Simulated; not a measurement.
I+, configuration [Kr] 4d8 5s2 5p4 5d2 (not the ground configuration). Calculated with a radial shooting solver on a logarithmic mesh with Libxc functionals: scalar-relativistic Kohn-Sham, PBE, spin-unpolarised, spherical densities, point nucleus.

Local quantities along the radius. ELF = 1/(1 + alpha^2) is the electron localisation function; alpha = (tau - tau_W)/tau_unif compares the Pauli kinetic energy density with that of the uniform gas; 4 pi r^2 rho is in e/bohr; r v_xc is r times the local exchange-correlation potential (hartree bohr); s = |grad rho|/(2 (3 pi^2)^(1/3) rho^(4/3)) is the reduced gradient. tau is taken from the large components.

r (bohr),ELF,alpha,4 pi r^2 rho,r v_xc,s
0.001484,0.999,0.02373,3.845,-0.1191,0.6605
0.001713,0.999,0.02413,4.893,-0.1280,0.6261
0.001995,0.999,0.02477,6.285,-0.1390,0.5960
0.002304,0.999,0.02561,7.931,-0.1511,0.5725
0.002682,0.999,0.02682,10.08,-0.1658,0.5527
0.003122,0.999,0.02843,12.73,-0.1825,0.5375
0.003606,0.999,0.03041,15.77,-0.2003,0.5271
0.004198,0.999,0.03314,19.60,-0.2213,0.5202
0.004848,0.999,0.03650,23.86,-0.2431,0.5173
0.005644,0.998,0.04118,29.02,-0.2683,0.5182
0.006518,0.998,0.04708,34.50,-0.2940,0.5228
0.007588,0.997,0.05552,40.77,-0.3227,0.5318
0.008833,0.995,0.06728,47.32,-0.3528,0.5454
0.0102,0.993,0.08303,53.46,-0.3818,0.5627
0.01188,0.989,0.1072,59.42,-0.4122,0.5860
0.01372,0.980,0.1413,64.10,-0.4399,0.6128
0.01597,0.963,0.1965,67.49,-0.4668,0.6454
0.01844,0.928,0.2784,68.88,-0.4890,0.6785
0.02147,0.853,0.4148,68.32,-0.5080,0.7103
0.02499,0.718,0.6270,66.02,-0.5224,0.7278
0.02886,0.548,0.9085,63.09,-0.5324,0.7142
0.0336,0.394,1.241,60.55,-0.5409,0.6483
0.0388,0.323,1.446,60.12,-0.5530,0.5354
0.04517,0.339,1.396,62.95,-0.5869,0.4005
0.05217,0.433,1.143,68.91,-0.6490,0.3104
0.06074,0.579,0.8519,77.37,-0.7311,0.2820
0.07071,0.700,0.6551,85.25,-0.8078,0.3109
0.08166,0.751,0.5755,89.05,-0.8625,0.3699
0.09506,0.731,0.6062,87.01,-0.8944,0.4457
0.1098,0.627,0.7706,79.74,-0.8987,0.5070
0.1278,0.448,1.111,70.04,-0.8836,0.5147
0.1476,0.329,1.427,63.73,-0.8732,0.4244
0.1718,0.351,1.359,63.68,-0.9242,0.2781
0.2,0.512,0.9766,69.30,-1.045,0.2134
0.231,0.677,0.6902,74.35,-1.152,0.2551
0.269,0.761,0.5606,72.58,-1.212,0.3655
0.3106,0.742,0.5894,61.82,-1.196,0.5075
0.3616,0.569,0.8700,44.99,-1.106,0.6649
0.4176,0.290,1.565,31.19,-0.9875,0.6967
0.4862,0.197,2.016,24.47,-0.9069,0.4349
0.566,0.396,1.235,25.02,-1.065,0.2117
0.6536,0.672,0.6994,27.06,-1.195,0.2516
0.7609,0.758,0.5655,25.89,-1.254,0.4024
0.8788,0.696,0.6607,20.94,-1.214,0.5733
1.023,0.497,1.006,14.36,-1.101,0.7400
1.181,0.289,1.569,9.526,-0.9850,0.7876
1.375,0.238,1.788,6.817,-0.9229,0.6460
1.601,0.389,1.252,5.704,-0.9709,0.5190
1.849,0.589,0.8360,4.980,-1.013,0.5602
2.153,0.638,0.7538,3.971,-1.002,0.7161
2.486,0.530,0.9414,2.851,-0.9405,0.9183
2.894,0.328,1.432,1.793,-0.8435,1.165
3.343,0.167,2.232,1.070,-0.7474,1.417
3.891,0.079,3.410,0.5913,-0.6560,1.715
4.53,0.040,4.878,0.3133,-0.5714,2.129
5.232,0.021,6.790,0.1606,-0.4982,2.772
6.091,0.009,10.30,0.07044,-0.4371,3.959
7.034,0.003,17.21,0.02737,-0.3775,6.013
8.189,0.001,34.86,0.008026,-0.2898,10.20
9.457,0.000,81.52,0.001933,-0.1972,18.34
11.01,0.000,247.6,0.0003131,-0.1149,37.65

On this mesh the ELF has minima near r = 0.039, 0.15, 0.49, 1.4 bohr, which separate the shells, and maxima near 0.082 (0.75), 0.27 (0.76), 0.76 (0.76), 2.2 (0.64).

Run time: the calculation behind this took 0.17 s of wall time on one thread (processor not recorded).
